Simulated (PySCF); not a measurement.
Q: Give a PBE0-D3(BJ)/def2-SVP geometry of `FB(F)CCBr`.

A: 
```
atom  x, y, z in Å
F1     1.3271   -0.2329   -1.7425
B2     1.4143    0.2617   -0.5208
F3     2.5918    0.7353   -0.1607
C4     0.1927    0.3041    0.4596
C5    -1.0309   -0.4354   -0.0288
Br6   -2.5189   -0.3072    1.2226
H7     0.5213   -0.0775    1.4409
H8    -0.0405    1.3699    0.6382
H9    -0.8441   -1.5099   -0.1547
H10   -1.4054   -0.0368   -0.9803
```

Any rigid rotation of these coordinates is as good. Atoms count from 1 in this order. B2 (three-coordinate boron) is planar (angles 122.5°, 121.0° and 116.5°, sum 360.0°, 0.00 Å off the plane of its three neighbours).

Bonds between heavy atoms (Å): F1–B2 1.321, B2–F3 1.319, B2–C4 1.567, C4–C5 1.511, C5–Br6 1.948.

Level of theory: PBE0-D3(BJ)/def2-SVP geometry optimisation, gas phase (PySCF 2.14.0).

Point group: near Cs, missed by 0.29 Å at most; the miss may be what the optimiser left on a soft mode. PBE0-D3(BJ)/def2-SVP frequencies: not computed here. One conformer, not necessarily the lowest (F1–B2–C4–C5 8°, B2–C4–C5–Br6 -179°).

Time and hardware: the PBE0-D3(BJ)/def2-SVP geometry optimisation behind this (10 atoms in its input) took 58 s (wall time) on one thread of Arm Neoverse N1, with a peak memory of 0.51 GiB. The host was shared with other jobs.
